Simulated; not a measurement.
The numbers below are computed, except where a source is named.
Lr14+, configuration [Hg] 5f8 6p1. Code: a radial shooting solver on a logarithmic mesh with Libxc functionals. Model: Dirac Kohn-Sham, BLYP, spin-unpolarised, spherical densities, finite nucleus; open shells fill j = l - 1/2 first; Fermi nuclear charge, rms radius 5.95 fm (estimated from 0.836 A^(1/3) + 0.57 fm).

Normalised radial functions P(r) = r R(r) (large component), r in bohr:

r            5f5/2    5f7/2
0.0006522   0.0000   0.0000
0.0009966   0.0000   0.0000
0.001523    0.0000   0.0000
0.002346    0.0000   0.0000
0.003585    0.0000   0.0000
0.005477    0.0001   0.0000
0.008437    0.0002   0.0002
0.01289     0.0010   0.0007
0.0197      0.0042   0.0034
0.03035     0.0167   0.0144
0.04637     0.0589   0.0529
0.07085     0.1767   0.1641
0.1091      0.4210   0.4021
0.1668      0.6756   0.6631
0.2548      0.5333   0.5486
0.3925     -0.3081  -0.2665
0.5998     -1.1492  -1.1229
0.9166     -1.0844  -1.0952
1.412      -0.4284  -0.4464
2.157      -0.0578  -0.0625
3.297      -0.0014  -0.0016

5f5/2: eigenvalue -260.53 eV, 1 radial node at r = 0.345 bohr, <r> = 0.809 bohr, 90 % of the charge inside 1.20 bohr. 5f7/2: eigenvalue -256.78 eV, 1 radial node at r = 0.350 bohr, <r> = 0.822 bohr, 90 % of the charge inside 1.22 bohr.

Run time: the calculation behind this took 0.2 s on one thread (processor not recorded).
